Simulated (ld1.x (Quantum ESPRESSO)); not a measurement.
**C (Z = 6): excitation energies, all-electron against ultrasoft**

```json
{
 "Element": "C",
 "Generator": "ld1.x (Quantum ESPRESSO) 7.5",
 "Type": "ultrasoft",
 "Functional": "PBEsol",
 "Relativity": "non-relativistic",
 "Frozen core": "[He]",
 "Valence charge": "4",
 "Reference configuration": "2s2 2p2",
 "Partial waves": "2s (bound): rcut 1.15, rcutus 1.35 bohr; 2s channel at 1.15 Ry: rcut 1.15, rcutus 1.35 bohr; 2p (bound): rcut 1.50, rcutus 1.90 bohr; 2p channel at 0.2 Ry: rcut 1.50, rcutus 1.90 bohr; 3d channel at -0.15 Ry: rcut 1.65, rcutus 2.05 bohr",
 "Local potential": "all-electron potential smoothed inside 1.15 bohr (lloc = -1)",
 "Core correction": "a·sin(br)/r model core, default radius (core density twice the valence density)",
 "Augmentation charge": "built from norm-conserving waves at rcut, not smoothed further"
}
```

Energies are relative to the spin-unpolarised reference configuration 2s2 2p2; without spin polarisation the order of configurations can differ from experiment.

Its overlap operator is not positive definite in a basis up to 400 Ry (lowest eigenvalue d -4.26), so the file is unfit for use: the generalised eigenproblem breaks down once the basis is large enough, and its test numbers describe a broken file.

```
valence configuration  charge  ΔE all-electron (eV)  error AE − PS (meV)
              2s2 2p1      +1                10.792                 +7.9
              2s2 2p0      +2                34.814                  +83
              2s1 2p0      +3                82.757                 +207
            2s2 2p1.5    +0.5                 3.934                 +1.1
              2s1 2p3       0                 8.412                 +3.9
            2s2 2p2.3    -0.3                -1.145                 +0.1
              2s1 2p2      +1                19.488                 -0.5
```

The ghost test of this file was not conclusive.

Time and hardware: the run behind this needed 0.89 s (wall time) on one thread (processor not recorded).
